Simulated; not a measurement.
Species: C4H8S, SMILES `CSC1CC1` (C–S–C–C torsion 76°) (charge 0, multiplicity 1).

Task: Give a relaxed geometry from B3LYP-D3(BJ)/def2-TZVP.

Result: Several could match; the one computed here: the end point of this relaxation, one of several conformers (outside a Z-matrix the atoms follow the SMILES, hydrogens last).
Z-matrix (Å, degrees):
```
C
H 1 1.0837
C 1 1.5030 2 116.57
H 3 1.0812 1 117.42 2 145.23
H 3 1.0814 4 114.73 1 144.21
C 3 1.5017 4 117.60 5 146.95
H 6 1.0813 3 117.55 4 0.18
H 6 1.0820 7 115.01 3 146.79
S 1 1.7821 2 114.63 3 143.29
C 9 1.8141 1 100.04 2 71.95
H 10 1.0893 9 107.11 1 178.15
H 10 1.0897 11 109.18 9 119.93
H 10 1.0899 11 108.88 12 119.90
```
